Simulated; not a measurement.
All-electron atom: U80+ in [Ne] 3s2.

Calculated with a radial shooting solver on a logarithmic mesh with Libxc functionals: Dirac Kohn-Sham, exchange-only PBE, spin-unpolarised, spherical densities, finite nucleus; Fermi nuclear charge, rms radius 5.8571 fm.

Energy parts (hartree):
| part | energy |
|---|---|
| total | -19061.6271 |
| kinetic | 24717.7552 |
| electron-nucleus | -44858.1748 |
| Hartree | 1277.4192 |
| exchange | -198.6267 |

Orbitals (lengths in bohr, moments of r in powers of bohr; <r^-3> diverges for s and p1/2):
[
 {"orbital": "1s1/2", "occ.": "2", "eigenvalue (hartree)": "-4545.866", "<r^-3>": "-", "small-component weight": "1.27e-01"},
 {"orbital": "2s1/2", "occ.": "2", "eigenvalue (hartree)": "-1073.687", "<r^-3>": "-", "small-component weight": "3.07e-02"},
 {"orbital": "2p1/2", "occ.": "2", "eigenvalue (hartree)": "-1050.552", "<r^-3>": "-", "small-component weight": "3.07e-02"},
 {"orbital": "2p3/2", "occ.": "4", "eigenvalue (hartree)": "-905.7962", "<r^-3>": "36530", "small-component weight": "2.62e-02"},
 {"orbital": "3s1/2", "occ.": "2", "eigenvalue (hartree)": "-439.1353", "<r^-3>": "-", "small-component weight": "1.23e-02"}
]

The highest occupied level is 3s1/2 at -11949.5 eV. The electron density at the nucleus is 6.098e+06 e/bohr^3.

Timing: the calculation behind this took 0.04 s of wall time on one thread (processor not recorded).
